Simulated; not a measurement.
Reactions of GeH4Te (`[GeH3][TeH]`).

Calculated with an electronic-structure code (gas phase, PBE0-D4/def2-TZVP geometries, no zero-point term in ΔE). CCSD(T)/CBS adds triple-zeta CCSD(T) − MP2 to the extrapolated MP2 energy (def2 sets, frozen cores). This one scheme is used for every species. Double bonds are as drawn, so ΔE can hold a change between cis and trans. Functionals use def2-TZVPP. def2 core potentials past Kr. For Ge, Se, Te outer-core shells are correlated without core-valence functions, which leaves a few kJ/mol of doubt a bond. Scalar relativity is left out up to krypton. One conformer a species, not always the lowest. Close contacts that the SMILES don't draw, and that count in the energies: H···Si 1.62 Å in `C[SiH2]C1[SiH2][SiH2]1`.

| reaction | CCSD(T)/CBS(def2) (kcal/mol) |
| --- | --- |
| `[GeH3][TeH]` + H₂O → `[OH][GeH3]` + H₂Te | 12.0 |
| `[GeH3][TeH]` + `OC[TeH]` → `[GeH3][O]C[TeH]` + H₂Te | ? |
| `[GeH3][TeH]` + H–F → `[F][GeH3]` + H₂Te | ? |
| `[GeH3][TeH]` + `C=CN([SiH3])[SiH2]Cl` → `C=C[N]([GeH3])[SiH2]Cl` + `[SiH3][TeH]` | 7.3 |
| `[GeH3][TeH]` + `CBN` → `CB(N)[TeH]` + GeH₄ | 2.9 |
| `[GeH3][TeH]` + trifluoromethane → `FC(F)(F)[TeH]` + GeH₄ | 30.6 |
| `[GeH3][TeH]` + `BNC=C` → `B[N]([GeH3])C=C` + H₂Te | 15.4 |
| `[GeH3][TeH]` + `N=C1O[SiH2]1` → `[GeH3]/[N]=C1\O[SiH2]1` + H₂Te | 12.6 |
| `[GeH3][TeH]` + `C[SiH2]C1[SiH2][SiH2]1` → `[GeH3][CH]1[SiH2][SiH2]1` + `C[SiH2][TeH]` | ? |
| `[GeH3][TeH]` + `C=C(F)[SeH]` → `F/C([SeH])=C\[TeH]` + GeH₄ | 22.1 |

(1) Fill in the missing values. (Estimate.)

Largest T1 diagnostic: 0.017, for `N=C1O[SiH2]1`.

Answers

(1) The program gave: `[GeH3][TeH]` + `OC[TeH]` → `[GeH3][O]C[TeH]` + H₂Te: +11.3 kcal/mol; `[GeH3][TeH]` + H–F → `[F][GeH3]` + H₂Te: +4.3 kcal/mol; `[GeH3][TeH]` + `C[SiH2]C1[SiH2][SiH2]1` → `[GeH3][CH]1[SiH2][SiH2]1` + `C[SiH2][TeH]`: -6.4 kcal/mol.

Wall times of runs on species here (2 to 15 atoms): PBE0-D4/def2-TZVPP single point (25 runs), 0.15 to 9 s each on 2 to 4 threads, plus one NVIDIA H100 GPU for 4 of the runs; PBE0-D4/def2-TZVP vibrational analysis (18 runs), 0.8 s to 3.2 min each on 2 to 4 threads. They ran on various AMD EPYC, Arm Neoverse and Intel Xeon processors (where recorded). Some hosts and some GPUs were shared, and the program was a development build.
